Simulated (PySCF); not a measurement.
B(Cl)(Me)(SiH3) (CH₆BClSi), SMILES CB(Cl)[SiH3].

Coordinates come from a B3LYP-D3(BJ)/def2-SVP optimisation. The structure was generated by enumeration, and PubChem lists no compound with its InChIKey, so it may never have been made.

Two levels are set side by side: TDA-PBE/def2-SVPD (PySCF) and TDA-B3LYP/def2-SVPD (PySCF). Vertical, same geometry. The lowest singlet is HOMO→LUMO 98 % with PBE and HOMO→LUMO 98 % with the other functional; states are paired by order. Differences are taken from unrounded values.

```json
[
 {"quantity": "lowest singlet excitation (eV)", "TDA-B3LYP": "4.44"},
 {"quantity": "lowest triplet excitation (TDA) (eV)", "TDA-B3LYP": "3.80"},
 {"quantity": "first bright state (f over 0.05) (eV)", "TDA-B3LYP": "6.61"},
 {"quantity": "its oscillator strength", "TDA-B3LYP": "0.09"}
]
```

Problem. What does TDA-PBE give, and how far is it from TDA-B3LYP? (The exact figures need the calculation; the answer reports its results.)

Solution. 
```json
[
 {"quantity": "lowest singlet excitation (eV)", "TDA-PBE": "4.13", "TDA-PBE minus TDA-B3LYP": "-0.31"},
 {"quantity": "lowest triplet excitation (TDA) (eV)", "TDA-PBE": "3.50", "TDA-PBE minus TDA-B3LYP": "-0.30"},
 {"quantity": "first bright state (f over 0.05) (eV)", "TDA-PBE": "5.88", "TDA-PBE minus TDA-B3LYP": "-0.73"},
 {"quantity": "its oscillator strength", "TDA-PBE": "0.08", "TDA-PBE minus TDA-B3LYP": "-0.01"}
]
```

Functionals without exact exchange tend to place singlet excitations lower, as here. Differences between two approximate levels are no errors against the true value.

Rough cost on one machine, each run with all the roots and properties that it gave: TDA-B3LYP against TDA-PBE within a factor of 2.
